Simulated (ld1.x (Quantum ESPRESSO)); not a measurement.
## Scattering properties, PAW potential for vanadium

| Quantity | Value |
| --- | --- |
| Element | V (Z = 23) |
| Generator | ld1.x (Quantum ESPRESSO) 7.5 |
| Type | PAW |
| Functional | PBEsol |
| Relativity | scalar-relativistic |
| Frozen core | [Ne] |
| Valence charge | 13 |
| Reference configuration | 3s2 3p6 3d3 4s2 4p0 |
| Partial waves | 3s (bound): rcut 1.30, rcutus 1.70 bohr; 4s (bound): rcut 1.30, rcutus 1.70 bohr; 3p (bound): rcut 1.40, rcutus 1.75 bohr; 4p (bound, empty): rcut 1.40, rcutus 1.75 bohr; 3d (bound): rcut 1.35, rcutus 1.75 bohr; 3d channel at 3.25 Ry: rcut 1.35, rcutus 1.75 bohr |
| Local potential | all-electron potential smoothed inside 1.70 bohr (lloc = -2) |
| Core correction | a·sin(br)/r model core, default radius (core density twice the valence density) |
| Augmentation charge | PSQ, inside the norm-conserving radii |

The phase is arctan(r·u′/u) with u = r·R(r), unwrapped; energies in Ry, scanned from -7 to 5 Ry. A pole is an energy at which the radial function vanishes at the test radius. The pseudo phase is shifted by a multiple of π to meet the all-electron one at the reference energy, and phase errors are pseudo minus all-electron; the curves can meet again beyond the range given. Levels narrower than the energy grid can be missing from the lists of poles.

```json
{"channel": "s", "radius (bohr)": "1.91", "reference energy (Ry)": "-0.35", "poles, all-electron": "-4.88", "poles, pseudo": "-4.88", "unbroken range about the reference energy with phases within 0.05 rad": "the whole range", "phase error 1 Ry above the reference energy (rad)": "-0.001"}
{"channel": "p", "radius (bohr)": "1.91", "reference energy (Ry)": "-0.10", "poles, all-electron": "-2.82", "poles, pseudo": "-2.82", "unbroken range about the reference energy with phases within 0.05 rad": "the whole range", "phase error 1 Ry above the reference energy (rad)": "-0.000"}
{"channel": "d", "radius (bohr)": "1.91", "reference energy (Ry)": "-0.38", "poles, all-electron": "0.43", "poles, pseudo": "0.43", "unbroken range about the reference energy with phases within 0.05 rad": "the whole range", "phase error 1 Ry above the reference energy (rad)": "+0.002"}
```

Phases in the d channel:

```json
{"E (Ry)": "-7.00", "all-electron": "1.371", "pseudo": "1.374"}
{"E (Ry)": "-6.74", "all-electron": "1.367", "pseudo": "1.370"}
{"E (Ry)": "-6.48", "all-electron": "1.363", "pseudo": "1.365"}
{"E (Ry)": "-6.22", "all-electron": "1.359", "pseudo": "1.361"}
{"E (Ry)": "-5.96", "all-electron": "1.354", "pseudo": "1.356"}
{"E (Ry)": "-5.70", "all-electron": "1.349", "pseudo": "1.351"}
{"E (Ry)": "-5.44", "all-electron": "1.343", "pseudo": "1.346"}
{"E (Ry)": "-5.18", "all-electron": "1.337", "pseudo": "1.340"}
{"E (Ry)": "-4.92", "all-electron": "1.331", "pseudo": "1.333"}
{"E (Ry)": "-4.66", "all-electron": "1.323", "pseudo": "1.326"}
{"E (Ry)": "-4.40", "all-electron": "1.315", "pseudo": "1.318"}
{"E (Ry)": "-4.14", "all-electron": "1.306", "pseudo": "1.309"}
{"E (Ry)": "-3.88", "all-electron": "1.296", "pseudo": "1.299"}
{"E (Ry)": "-3.62", "all-electron": "1.285", "pseudo": "1.288"}
{"E (Ry)": "-3.36", "all-electron": "1.272", "pseudo": "1.275"}
{"E (Ry)": "-3.10", "all-electron": "1.257", "pseudo": "1.260"}
{"E (Ry)": "-2.84", "all-electron": "1.240", "pseudo": "1.243"}
{"E (Ry)": "-2.58", "all-electron": "1.218", "pseudo": "1.221"}
{"E (Ry)": "-2.32", "all-electron": "1.191", "pseudo": "1.195"}
{"E (Ry)": "-2.06", "all-electron": "1.157", "pseudo": "1.160"}
{"E (Ry)": "-1.80", "all-electron": "1.110", "pseudo": "1.113"}
{"E (Ry)": "-1.54", "all-electron": "1.041", "pseudo": "1.045"}
{"E (Ry)": "-1.28", "all-electron": "0.932", "pseudo": "0.936"}
{"E (Ry)": "-1.02", "all-electron": "0.729", "pseudo": "0.733"}
{"E (Ry)": "-0.76", "all-electron": "0.286", "pseudo": "0.289"}
{"E (Ry)": "-0.50", "all-electron": "-0.520", "pseudo": "-0.519"}
{"E (Ry)": "-0.24", "all-electron": "-1.110", "pseudo": "-1.109"}
{"E (Ry)": "0.02", "all-electron": "-1.378", "pseudo": "-1.377"}
{"E (Ry)": "0.28", "all-electron": "-1.517", "pseudo": "-1.516"}
{"E (Ry)": "0.54", "all-electron": "-1.604", "pseudo": "-1.602"}
{"E (Ry)": "0.80", "all-electron": "-1.666", "pseudo": "-1.664"}
{"E (Ry)": "1.06", "all-electron": "-1.716", "pseudo": "-1.714"}
{"E (Ry)": "1.32", "all-electron": "-1.760", "pseudo": "-1.758"}
{"E (Ry)": "1.58", "all-electron": "-1.801", "pseudo": "-1.799"}
{"E (Ry)": "1.84", "all-electron": "-1.842", "pseudo": "-1.841"}
{"E (Ry)": "2.10", "all-electron": "-1.886", "pseudo": "-1.885"}
{"E (Ry)": "2.36", "all-electron": "-1.935", "pseudo": "-1.934"}
{"E (Ry)": "2.62", "all-electron": "-1.993", "pseudo": "-1.992"}
{"E (Ry)": "2.88", "all-electron": "-2.064", "pseudo": "-2.063"}
{"E (Ry)": "3.14", "all-electron": "-2.154", "pseudo": "-2.154"}
{"E (Ry)": "3.40", "all-electron": "-2.275", "pseudo": "-2.274"}
{"E (Ry)": "3.66", "all-electron": "-2.441", "pseudo": "-2.440"}
{"E (Ry)": "3.92", "all-electron": "-2.674", "pseudo": "-2.669"}
{"E (Ry)": "4.18", "all-electron": "-2.985", "pseudo": "-2.970"}
{"E (Ry)": "4.44", "all-electron": "-3.340", "pseudo": "-3.315"}
{"E (Ry)": "4.70", "all-electron": "-3.665", "pseudo": "-3.633"}
{"E (Ry)": "4.96", "all-electron": "-3.914", "pseudo": "-3.881"}
```

Cost: the run behind this took 2.5 s of wall time on one thread (processor not recorded).
